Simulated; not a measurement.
`C[SiH](O)CF` → `CCF` + `O[SiH]` at 700 K and 1 bar (silylene formation by 1,1-elimination).

Computed with an electronic-structure code on PBE0-D4/def2-TZVP structures; ΔE is electronic, products minus reactants. CBS: MP2 limit from def2 TZ/QZ plus the TZ coupled-cluster correction, frozen cores. This one scheme is used for every species. Each species was taken in one conformer, which may not be the lowest.

| species | CCSD(T)/CBS energy (Eh) | H − E (kJ/mol) | S (J/(mol·K)) |
| --- | --- | --- | --- |
| `C[SiH](O)CF` | -544.41681 | 321.2 | 487.7 |
| `CCF` | -178.90141 | 224.7 | 331.8 |
| `O[SiH]` | -365.43832 | 87.6 | 287.3 |

H − E and S are ideal-gas, rigid-rotor, harmonic terms from PBE0-D4/def2-TZVP, for one conformer and one mirror image of each species. 1 Eh = 2625.50 kJ/mol, R = 8.31446 J/(mol·K).

Problem. By hand: ΔE, ΔH, ΔS and ΔG.

Solution. ΔE = (-178.90141) + (-365.43832) − (-544.41681) = 0.07708 Eh = 202.4 kJ/mol. Δ(H − E) = 224.7 + 87.6 − 321.2 = -8.9, so ΔH = 193.5 kJ/mol. ΔS = 331.8 + 287.3 − 487.7 = 131.4 J/(mol·K). ΔG = 193.5 − 700 × (131.4)/1000 = 101.5 kJ/mol.

Problem. By hand: the equilibrium constant, and the temperature at which ΔG would vanish if ΔH and ΔS stayed fixed.

Solution. log₁₀ K = −ΔG/(RT ln 10) = -7.6. ΔG = 0 at ΔH/ΔS = 1473 K.

The number of gas molecules changes by +1, which sets the sign of ΔS. A doubt of 5 kJ/mol in ΔE shifts log₁₀ K by 0.4 here. Other conformers and mirror images would add mixing entropy, several J/(mol·K) or more a flexible species. Modes under 60 cm⁻¹, often nearly free rotors, make the harmonic entropy too high. These are equilibria of isolated gas molecules and say nothing of rates. Largest T1 diagnostic: 0.016 (customary marks: 0.02 for closed shells, 0.045 for open ones).

Wall times of runs on species here (4 to 12 atoms): PBE0-D4/def2-TZVP relaxation (3 runs), 2.1 to 34 s each; PBE0-D4/def2-TZVP vibrational analysis (3 runs), 6 s to 2.9 min each. They ran on 2 to 4 threads of Arm Neoverse V2 or Intel Xeon Platinum 8259CL (where recorded). Some hosts were shared, so the times are rough. The program was a development build.
